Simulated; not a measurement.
Reactions of `[F][GeH]([SH])[Cl]`.

Program: an electronic-structure code. Geometries: PBE0-D4/def2-TZVP. ΔE: electronic, gas phase. CCSD(T)/CBS adds triple-zeta CCSD(T) − MP2 to the extrapolated MP2 energy (def2 sets, frozen cores). This one scheme is used for every species. DFT in def2-TZVPP. No spin–orbit coupling; open shells (•) take unrestricted orbitals. For Ga, Ge outer-core shells are correlated without core-valence functions, which leaves a few kJ/mol of doubt a bond. Scalar relativity is left out up to krypton. Each species was taken in one conformer, which may not be the lowest.

```csv
reaction,PBE0-D4 (kcal/mol),ωB97M-V (kcal/mol),r2SCAN-D4 (kcal/mol),CCSD(T)/CBS(def2) (kcal/mol)
`[F][GeH]([SH])[Cl]` + `C=NCS[SiH3]` → `C=[N][GeH]([F])[Cl]` + `[SiH3]SCS`,10.3,9.2,10.0,8.4
`[F][GeH]([SH])[Cl]` + `[SiH3]N[SiH3]` → `[F][GeH]([Cl])[N]([SiH3])[SiH3]` + H₂S,5.1,3.8,4.8,2.4
`[F][GeH]([SH])[Cl]` + `BN(C)[SiH2]C` → `[CH3][GeH]([F])[Cl]` + `BN(C)[SiH2]S`,-1.9,-1.9,-1.7,-2.8
`[F][GeH]([SH])[Cl]` + `C[CH2][Ga]([F])[SH]` → `C[CH2][GeH]([F])[Cl]` + `[F][Ga]([SH])[SH]`,-10.5,-10.6,-10.6,-10.7
`[F][GeH]([SH])[Cl]` + `CCCOCC` → `[CH3][GeH]([SH])[Cl]` + `CCCOCF`,16.1,16.9,17.1,17.4
`[F][GeH]([SH])[Cl]` + `[SiH3]`• → `[F][Ge]([SH])[Cl]`• + SiH₄,-10.9,-13.0,-11.3,-9.2
`[F][GeH]([SH])[Cl]` + `B[NH][AlH][O]C` → `C[O][Ge]([F])([SH])[Cl]` + `B[NH][AlH2]`,21.6,20.7,22.2,20.3
`[F][GeH]([SH])[Cl]` + `CO[SiH](C)N` → `C[O][GeH]([F])[SH]` + `C[SiH](N)Cl`,5.6,5.9,5.5,5.3
`[F][GeH]([SH])[Cl]` + `C=C([SiH3])NC` → `[F][Ge]([SiH3])([SH])[Cl]` + `C=CNC`,-8.8,-6.8,-8.2,-7.4
`[F][GeH]([SH])[Cl]` + CH₄ → `[CH3][GeH]([F])[SH]` + HCl,19.6,19.7,20.6,18.2
```

Largest T1 diagnostic: 0.015, for `[SiH3]`•.

Wall times of runs on species here (2 to 18 atoms): PBE0-D4/def2-TZVPP single point (31 runs), 0.2 to 29 s each on 2 to 4 threads, plus one NVIDIA H100 GPU for 5 of the runs; PBE0-D4/def2-TZVP vibrational analysis (21 runs), 1.5 s to 5.3 min each on 2 to 4 threads, plus one NVIDIA H100 GPU for 3 of the runs. They ran on various AMD EPYC, Arm Neoverse and Intel Xeon processors (where recorded). Some hosts and some GPUs were shared with other jobs. The program was a development build.
